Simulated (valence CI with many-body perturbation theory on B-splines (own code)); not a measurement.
## Which ion has this spectrum?

A relativistic CI+MBPT calculation for an atom or ion with 42 electrons gives these levels (cm⁻¹):

| J | Parity | E | g |
| --- | --- | --- | --- |
| 4 | even | 0 | 1.21 |
| 2 | even | 41009 | 1.22 |
| 0 | even | 146483 |  |
| 3 | even | 909356 | 1.30 |
| 4 | even | 911442 | 1.19 |
| 1 | even | 935255 | 1.20 |
| 5 | even | 955005 | 1.13 |
| 6 | even | 957966 | 1.09 |
| 2 | even | 990775 | 1.01 |
| 3 | even | 1000196 | 1.07 |
| 0 | even | 1038343 |  |
| 1 | even | 1072137 | 1.29 |
| 4 | even | 1075326 | 1.05 |
| 3 | even | 1079603 | 1.05 |

The energies are calculated, and their last digits are not significant.

Problem. Which is it?
A. Mt67+
B. Bh65+
C. Sg64+
D. Db63+

Solution. C. Sg64+, ground level (4d3/2^4 4d5/2^2) J=4.

Cost: the run behind this took 16 min of wall time on one thread of Intel Xeon at 2.3 GHz. The host was shared with other jobs, which can slow a run.
